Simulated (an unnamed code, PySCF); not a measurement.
C4H5, SMILES C=[C]C=C (connectivity only; charge and spin as stated), charge +1, multiplicity 1. Atoms are numbered in the order given.

```xyz
9

C     -0.1884    -1.8516     0.0000
C      0.1639    -0.6182     0.0000
C      0.5577     0.6998     0.0000
C     -0.4002     1.6856     0.0000
H     -0.3436    -2.3982     0.9448
H     -0.3436    -2.3982    -0.9448
H      1.6278     0.9412     0.0000
H     -1.4683     1.4416     0.0000
H     -0.1157     2.7442     0.0000
```
Charge +1, spin multiplicity 1.

The structure is a stationary point at B3LYP-D3(BJ)/def2-SVP. The spin state was assumed, not searched. The isomer is the one that the SMILES or the coordinates give; other isomers of the formula were not compared. The values are those of a single conformer.

Two levels are set side by side: PBE-D3(BJ)/def2-SVP (unnamed code) and B3LYP-D3(BJ)/def2-SVP (unnamed code). Each level has its own optimised geometry; the coordinates shown are those of the second. Frequencies come from the Hessian of PySCF at each geometry. Differences are taken from unrounded values.

```csv
quantity,B3LYP-D3(BJ),PBE-D3(BJ),PBE-D3(BJ) minus B3LYP-D3(BJ)
mean bond length (Å),1.191,1.198,0.008
bond C1–C2 (Å),1.283,1.289,0.006
bond C2–C3 (Å),1.376,1.381,0.005
bond C3–C4 (Å),1.375,1.382,0.007
bond C1–H5 (Å),1.103,1.111,0.009
bond C1–H6 (Å),1.103,1.111,0.009
bond C3–H7 (Å),1.097,1.106,0.009
bond C4–H8 (Å),1.096,1.104,0.008
bond C4–H9 (Å),1.096,1.104,0.008
highest harmonic wavenumber (cm⁻¹),3261,3194,-66
mean harmonic wavenumber (cm⁻¹),1485,1441,-43
zero-point energy (kcal/mol),44.57,43.27,-1.30
```

Exact exchange shortens and stiffens bonds; PBE has none. Differences between two approximate levels are no errors against the true value.
